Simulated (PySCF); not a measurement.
Computed with PBE-D3(BJ)/def2-TZVP // TPSS-D3(BJ)/def2-SVP run with PySCF. Gas-phase values, no solvent. One relaxed conformer stands for a flexible species; it need not be the lowest. 

Reference species: [Cu(NH3)(Cl)] (neutral, multiplicity 1).

```json
{
 "charge on the central atom (meta-Löwdin)": "0.45 e",
 "mean_distance_from_the_central_atom_to_its_bonded_neighbours": "2.014 Å",
 "HOMO": "-5.03 eV"
}
```

After one change: the charge on the central atom (meta-Löwdin) rises by 0.27 e; the mean distance from the central atom to its bonded neighbours falls by 0.084 Å; the HOMO falls by 0.56 eV.

Task: Which change was made? The new species is one of these.
(A) [Cu(CO)(CH3)]
(B) [Cu(CO)(CN)]
(C) [Cu(CNH)(CN)]
(D) [Cu(C2H4)(OH)]

Result: D, [Cu(C2H4)(OH)]
